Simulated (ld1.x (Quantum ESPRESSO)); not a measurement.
# PBE PAW dataset for americium (Am), scalar-relativistic all-electron reference.

americium, PAW, made with ld1.x (Quantum ESPRESSO) 7.5 (PBE, scalar-relativistic). Core [Xe] 4f14 5d10 5f7, reference 6s2 6p6 6d0 7s2 7p0. Waves: 6s (bound): rcut 2.05, rcutus 2.25 bohr; 7s (bound): rcut 2.05, rcutus 2.25 bohr; 6p (bound): rcut 2.40, rcutus 3.00 bohr; 7p (bound, empty): rcut 2.40, rcutus 3.00 bohr; 6d (bound, empty): rcut 2.85, rcutus 3.90 bohr; 6d channel at 3.25 Ry: rcut 2.85, rcutus 3.90 bohr. Local part: all-electron potential smoothed inside 2.05 bohr (lloc = -1). Core correction: a·sin(br)/r model core, default radius (ld1.x builds one for every PAW set, though the input has nlcc=.false.). Augmentation charge: BESSEL, radius 1.80 bohr.

All-electron outer shells of the reference configuration (PBE, scalar-relativistic, ld1.x):

| shell | level (eV) | outermost node (bohr) | outermost maximum (bohr) |
| --- | --- | --- | --- |
| 5d | -111.16 | 0.41 | 0.75 |
| 6s | -50.82 | 0.73 | 1.26 |
| 6p | -22.86 | 0.83 | 1.52 |
| 7s | -3.88 | 1.66 | 3.43 |
| 5f | -2.53 | 0.41 | 0.96 |
| 6d | -1.18 | 1.01 | 2.45 |
| 7p | -0.94 | 2.15 | 5.12 |

Calculated quality:

| Item | Value |
| --- | --- |
| Configuration tests | 2 of 7 tests not solved or not reliable; not counted: 6s2 6p6 6d0 7s0 7p0 (solver errors, printed error -431 eV); 6s1 6p6 6d0 7s2 7p0 (solver errors, printed error -480 eV) |
| Lowest eigenvalue of the overlap operator | -0.21 (p channel); it is negative, so in a basis up to 400 Ry S is not positive definite and the file is unfit for use |

The ghost test of this file was not conclusive. Its overlap operator is not positive definite in a basis up to 400 Ry (lowest eigenvalue p -0.21), so the file is unfit for use: the generalised eigenproblem breaks down once the basis is large enough, and its test numbers describe a broken file.

Generation and tests took about 7 s on one core of a shared server CPU.
